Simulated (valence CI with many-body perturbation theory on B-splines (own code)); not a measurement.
E1 transitions of Bh²⁴⁺

Computed by valence CI with perturbative core correlation (CI+MBPT): five valence electrons over a frozen Dirac-Fock core [Xe] 4f14 5d10, a basis of 7 s, 7 p, 7 d, 7 f, 4 g, 2 h functions for each j, with the one-electron correlation potential Σ1, the two-electron term Σ2, the three-electron term Σ3, Breit, model QED; selected CI, second order for the rest, scaled by the run's own slope (own B-spline code, finite nucleus).

No measured spectrum was set against this ion. As an estimate, terms of the open shell hold to a few per cent of their energy, and close levels can change places; configurations with another count of f electrons can be misplaced by thousands of cm⁻¹. Core correlation moves these levels by up to 14000 cm⁻¹, and in measured spectra 5 to 20 % of such shifts remained as error; rates that hang on mixing are uncertain with them. Among the levels kept, up to 340 cm⁻¹ of a level comes from second order outside the variational space, and about a tenth of that is noise between levels of different J, which matters for small intervals. The start configuration was taken from a lighter ion of the sequence.

Lines 101 to 150 of 175 in falling wavelength, among levels below 132430 cm⁻¹, chosen from the strongest by gf and those to the six lowest levels. Wavelengths and rates use the calculated energies, so an error of 2000 cm⁻¹ moves a line at 2208 Å by 4.4 % and its rate by three times that or more. Electric multipoles are in the length gauge, E1 and E2 with the static RPA response of the core. Weak lines are less certain than strong ones. Lines between different terms over intervals too small for the method are left out, as are lines whose strength nearly cancels. The highest levels of a list are the least certain.

Levels are named by their leading jj configuration (3d3/2^4 stands for four electrons in 3d with j = 3/2), which in mixed levels can hold well under half, so a name can repeat and another be missing. Letters in brackets count levels of one name in rising energy.

| λ vac (Å) | Upper | Lower | A (s⁻¹) | S (a.u.) with core polarisation | S without |
| --- | --- | --- | --- | --- | --- |
| 2208 | (5f5/2^3 5f7/2 6s) J=11/2 [a] | (5f5/2^2 5f7/2 6s^2) J=9/2 [a] | 7.49e+01 | 4.77e-06 | 6.87e-06 |
| 2197 | (5f5/2 5f7/2^2 6s^2) J=7/2 | (5f5/2^4 6s) J=7/2 | 1.03e+02 | 4.33e-06 | 6.31e-06 |
| 2150 | (5f5/2^3 5f7/2 6s) J=1/2 | (5f5/2^2 5f7/2 6s^2) J=3/2 [a] | 8.22e+02 | 8.06e-06 | 1.16e-05 |
| 2124 | (5f5/2^4 6s) J=3/2 | (5f5/2^3 6s^2) J=5/2 | 2.67e+04 | 5.04e-04 | 7.32e-04 |
| 2111 | (5f5/2^3 5f7/2 6s) J=15/2 [a] | (5f5/2^2 5f7/2 6s^2) J=15/2 | 2.62e+02 | 1.95e-05 | 2.92e-05 |
| 2086 | (5f5/2^3 5f7/2 6s) J=7/2 [a] | (5f5/2^2 5f7/2 6s^2) J=7/2 [a] | 2.11e+04 | 7.56e-04 | 1.11e-03 |
| 2079 | (5f5/2^3 5f7/2 6s) J=13/2 [b] | (5f5/2^2 5f7/2 6s^2) J=11/2 [b] | 2.95e+02 | 1.83e-05 | 2.69e-05 |
| 2075 | (5f5/2^3 5f7/2 6s) J=7/2 [b] | (5f5/2^2 5f7/2 6s^2) J=7/2 [b] | 9.32e+03 | 3.29e-04 | 4.87e-04 |
| 2060 | (5f5/2^3 5f7/2 6s) J=9/2 [b] | (5f5/2^2 5f7/2 6s^2) J=7/2 [b] | 8.12e+01 | 3.50e-06 | 4.98e-06 |
| 2002 | (5f5/2^3 5f7/2 6s) J=9/2 [a] | (5f5/2^2 5f7/2 6s^2) J=9/2 [a] | 1.24e+04 | 4.92e-04 | 7.21e-04 |
| 1992 | (5f5/2^3 5f7/2 6s) J=5/2 [b] | (5f5/2^2 5f7/2 6s^2) J=7/2 [b] | 3.76e+03 | 8.80e-05 | 1.26e-04 |
| 1988 | (5f5/2^3 5f7/2 6s) J=7/2 [a] | (5f5/2^2 5f7/2 6s^2) J=5/2 [a] | 1.26e+04 | 3.90e-04 | 5.73e-04 |
| 1977 | (5f5/2^3 5f7/2 6s) J=7/2 [c] | (5f5/2^2 5f7/2 6s^2) J=5/2 [b] | 9.06e+02 | 2.76e-05 | 3.99e-05 |
| 1956 | (5f5/2^4 6s) J=5/2 | (5f5/2^3 6s^2) J=5/2 | 5.22e+03 | 1.16e-04 | 1.72e-04 |
| 1933 | (5f5/2^3 5f7/2 6s) J=3/2 [a] | (5f5/2^2 5f7/2 6s^2) J=3/2 [a] | 4.85e+03 | 6.92e-05 | 1.02e-04 |
| 1926 | (5f5/2^3 5f7/2 6s) J=3/2 [b] | (5f5/2^2 5f7/2 6s^2) J=3/2 [b] | 8.62e+03 | 1.22e-04 | 1.77e-04 |
| 1924 | (5f5/2^3 5f7/2 6s) J=3/2 [a] | (5f5/2^2 5f7/2 6s^2) J=5/2 [a] | 1.98e+03 | 2.79e-05 | 4.03e-05 |
| 1923 | (5f5/2^3 5f7/2 6s) J=3/2 [b] | (5f5/2^2 5f7/2 6s^2) J=1/2 | 7.63e+03 | 1.07e-04 | 1.54e-04 |
| 1906 | (5f5/2^3 5f7/2 6s) J=5/2 [a] | (5f5/2^2 5f7/2 6s^2) J=7/2 [a] | 2.19e+02 | 4.48e-06 | 6.55e-06 |
| 1899 | (5f5/2^3 5f7/2 6s) J=13/2 [a] | (5f5/2^2 5f7/2 6s^2) J=13/2 | 3.10e+01 | 1.47e-06 | 2.04e-06 |
| 1860 | (5f5/2^3 5f7/2 6s) J=17/2 | (5f5/2^2 5f7/2 6s^2) J=15/2 | 9.46e+03 | 5.41e-04 | 7.95e-04 |
| 1832 | (5f5/2^3 5f7/2 6s) J=5/2 [a] | (5f5/2^2 5f7/2 6s^2) J=3/2 [a] | 9.94e+03 | 1.81e-04 | 2.66e-04 |
| 1824 | (5f5/2^3 5f7/2 6s) J=5/2 [a] | (5f5/2^2 5f7/2 6s^2) J=5/2 [a] | 1.91e+04 | 3.44e-04 | 5.05e-04 |
| 1761 | (5f5/2^3 5f7/2 6s) J=7/2 [b] | (5f5/2^2 5f7/2 6s^2) J=7/2 [a] | 6.81e+02 | 1.47e-05 | 2.18e-05 |
| 1761 | (5f5/2^2 5f7/2 6s^2) J=7/2 [c] | (5f5/2^4 6s) J=7/2 | 8.75e+01 | 1.89e-06 | 2.77e-06 |
| 1757 | (5f5/2^3 5f7/2 6s) J=13/2 [b] | (5f5/2^2 5f7/2 6s^2) J=15/2 | 7.23e+03 | 2.71e-04 | 3.95e-04 |
| 1750 | (5f5/2^3 5f7/2 6s) J=9/2 [b] | (5f5/2^2 5f7/2 6s^2) J=7/2 [a] | 7.68e+03 | 2.03e-04 | 3.01e-04 |
| 1742 | (5f5/2^3 5f7/2 6s) J=7/2 [a] | (5f5/2^2 5f7/2 6s^2) J=9/2 [a] | 9.29e+02 | 1.94e-05 | 2.78e-05 |
| 1700 | (5f5/2^3 5f7/2 6s) J=5/2 [b] | (5f5/2^2 5f7/2 6s^2) J=7/2 [a] | 1.21e+03 | 1.76e-05 | 2.55e-05 |
| 1700 | (5f5/2^3 5f7/2 6s) J=11/2 [a] | (5f5/2^2 5f7/2 6s^2) J=11/2 [a] | 3.38e+02 | 9.83e-06 | 1.45e-05 |
| 1698 | (5f5/2^3 5f7/2 6s) J=7/2 [c] | (5f5/2^2 5f7/2 6s^2) J=7/2 [b] | 1.31e+02 | 2.53e-06 | 3.48e-06 |
| 1691 | (5f5/2^3 5f7/2 6s) J=7/2 [b] | (5f5/2^2 5f7/2 6s^2) J=5/2 [a] | 1.85e+04 | 3.54e-04 | 5.19e-04 |
| 1679 | (5f5/2^3 5f7/2 6s) J=15/2 [a] | (5f5/2^2 5f7/2 6s^2) J=13/2 | 2.70e+02 | 1.01e-05 | 1.53e-05 |
| 1677 | (5f5/2^3 5f7/2 6s) J=15/2 [b] | (5f5/2^2 5f7/2 6s^2) J=15/2 | 3.05e+04 | 1.13e-03 | 1.66e-03 |
| 1642 | (5f5/2^3 5f7/2 6s) J=5/2 [b] | (5f5/2^2 5f7/2 6s^2) J=3/2 [a] | 1.73e+02 | 2.26e-06 | 3.18e-06 |
| 1641 | (5f5/2^4 6s) J=7/2 | (5f5/2^3 6s^2) J=9/2 | 9.86e+01 | 1.72e-06 | 2.43e-06 |
| 1635 | (5f5/2^3 5f7/2 6s) J=5/2 [b] | (5f5/2^2 5f7/2 6s^2) J=5/2 [a] | 7.24e+02 | 9.37e-06 | 1.34e-05 |
| 1622 | (5f5/2^4 6s) J=3/2 | (5f5/2^3 6s^2) J=3/2 | 6.09e+04 | 5.13e-04 | 7.55e-04 |
| 1585 | (5f5/2^3 5f7/2 6s) J=11/2 [b] | (5f5/2^2 5f7/2 6s^2) J=13/2 | 4.55e+03 | 1.07e-04 | 1.57e-04 |
| 1575 | (5f5/2^3 5f7/2 6s) J=9/2 [a] | (5f5/2^2 5f7/2 6s^2) J=11/2 [a] | 4.46e+00 | 8.61e-08 | 1.39e-07 |
| 1522 | (5f5/2^4 6s) J=5/2 | (5f5/2^3 6s^2) J=3/2 | 1.21e+05 | 1.26e-03 | 1.85e-03 |
| 1510 | (5f5/2^3 5f7/2 6s) J=7/2 [b] | (5f5/2^2 5f7/2 6s^2) J=9/2 [a] | 3.81e+02 | 5.18e-06 | 7.68e-06 |
| 1502 | (5f5/2^3 5f7/2 6s) J=9/2 [b] | (5f5/2^2 5f7/2 6s^2) J=9/2 [a] | 7.75e+03 | 1.30e-04 | 1.89e-04 |
| 1447 | (5f5/2^3 5f7/2 6s) J=13/2 [b] | (5f5/2^2 5f7/2 6s^2) J=13/2 | 1.88e+03 | 3.94e-05 | 5.91e-05 |
| 1437 | (5f5/2^3 5f7/2 6s) J=11/2 [b] | (5f5/2^2 5f7/2 6s^2) J=9/2 [a] | 8.73e+03 | 1.53e-04 | 2.23e-04 |
| 1432 | (5f5/2^3 5f7/2 6s) J=7/2 [c] | (5f5/2^2 5f7/2 6s^2) J=5/2 [a] | 4.88e+04 | 5.65e-04 | 8.30e-04 |
| 1409 | (5f5/2^3 5f7/2 6s) J=3/2 [b] | (5f5/2^2 5f7/2 6s^2) J=3/2 [a] | 7.12e+03 | 3.93e-05 | 5.72e-05 |
| 1404 | (5f5/2^3 5f7/2 6s) J=3/2 [b] | (5f5/2^2 5f7/2 6s^2) J=5/2 [a] | 2.75e+03 | 1.51e-05 | 2.14e-05 |
| 1392 | (5f5/2^3 5f7/2 6s) J=15/2 [b] | (5f5/2^2 5f7/2 6s^2) J=13/2 | 2.54e+03 | 5.41e-05 | 8.09e-05 |
| 1376 | (5f5/2^3 5f7/2 6s) J=13/2 [a] | (5f5/2^2 5f7/2 6s^2) J=11/2 [a] | 4.24e+02 | 7.63e-06 | 1.15e-05 |

The calculation behind this took 24 min of wall time on one thread of Intel Xeon at 2.3 GHz. The host was shared with other jobs, which can slow a run.
